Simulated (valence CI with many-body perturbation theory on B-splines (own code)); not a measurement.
No LIII in brief

Computed by relativistic CI+MBPT: four valence electrons over a frozen Dirac-Fock core [Kr] 4d10, a basis of 8 s, 8 p, 9 d, 9 f, 6 g, 3 h, 2 i functions for each j, with the one-electron correlation potential Σ1 (screened to all orders), the two-electron term Σ2, the three-electron term Σ3, Breit, model QED; selected single and double excitations, second order for the rest, scaled by the run's own slope (own B-spline code, finite nucleus).

No measured spectrum was set against this ion. As an estimate, large intervals hold to a few tenths of a per cent, small ones and those within an open d or f shell to about a per cent. Core correlation moves these levels by up to 13000 cm⁻¹, and in measured spectra 5 to 20 % of such shifts remained as error; rates that hang on mixing are uncertain with them. Only levels of the ground parity were solved; by the run's estimate the other parity begins above the list, which can be wrong where configurations are misplaced.

Levels are named by their leading jj configuration (3d3/2^4 stands for four electrons in 3d with j = 3/2), which in mixed levels can hold well under half, so a name can repeat and another be missing.

Rates and lifetimes use the calculated energies. Strong lines usually hold to 10 to 20 %, long lifetimes can be off by a factor of two.

(1) What is the ground level?

(2) Name the longest-lived excited levels whose lifetime is computed, and their main decay.

(3) What is the ionisation energy?

(4) How well does LS coupling describe the low levels?

## Answers

(1) (4f5/2^4) J=4, composition 39 % 4f⁴ ³H + 38 % 4f⁴ ⁵I + 9 % 4f⁴ ¹G, g = 0.777.

(2) (4f5/2^4) J=2 at 6.417 eV lives 26.5 s, mostly by E2 to (4f5/2^4) J=4; (4f5/2^3 4f7/2) J=8 at 29.218 eV lives 827 ms, mostly by M1 to (4f5/2^3 4f7/2) J=7; (4f5/2^3 4f7/2) J=7 at 28.553 eV lives 130 ms, mostly by M1 to (4f5/2^3 4f7/2) J=6.

(3) 2931.6 eV; NIST lists 2860 ± 150 eV (theoretical).

(4) Among the lowest 20 levels the leading LS term, summed over configurations, holds 41 % on average. For single configurations the figures are 41 % in LS and 95 % in jj coupling. Terms mix most in the J = 4 level at 43.516 eV, where the leading one holds 22 %.

The calculation behind this took 4.4 min of wall time on one thread of Intel Xeon at 2.3 GHz. The host was shared with other jobs.
